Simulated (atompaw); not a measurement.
PBEsol PAW (atompaw) dataset for U (Z = 92), scalar-relativistic all-electron reference.

atompaw 4.2.0.5 input, output lines left out:

```
U 92
GGA-PBESOL scalarrelativistic loggrid 2001 logderivrange -2 5 176
7 7 6 5 0 0
7 0 1
7 1 1
6 2 1
5 3 3
0 0 0
c
c
c
c
c
c
v
c
c
c
c
c
v
c
c
c
v
c
v
3
3.00 2.50 2.60 2.10
y
2.35
n
y
0.55
n
y
1.2
n
y
1.95
n
custom polynom2 7 10 vanderbiltortho sinc
4 -0.5 ultrasoft
3.00
3.00
3.00
3.00
3.00
3.00
2.00
3.00
```

- Cutoffs needed: 25 Ry and 110 Ry (the cutoffs (Ry, on a coarse ladder) from which the occupation-weighted sum of valence levels, in a spherical-Bessel basis at the reference potential, stays within 10 and 1 mRy of its value at 400 Ry)
- Ghost test: ghost states, extra bound levels that the all-electron valence spectrum of the same l lacks: p at -24.0 eV, s at -20.4 eV; a true bound ghost makes a file unfit for plane-wave use (spherical-Bessel basis up to 400 Ry, 20 bohr box)
- Lowest eigenvalue of the overlap operator: 0.33 (s channel)
- Overlap eigenvalues printed by atompaw (projector basis): 0.000255, 0.782, 1.63, 2.61, 40, 170, 699, 2.93e+04
- Share of each valence orbital outside the PAW sphere: 7s 77 %, 7p 95 %, 6d 46 %, 5f 4 %

Cost: the atompaw run behind this needed 10 s (wall time) on one thread (processor not recorded).
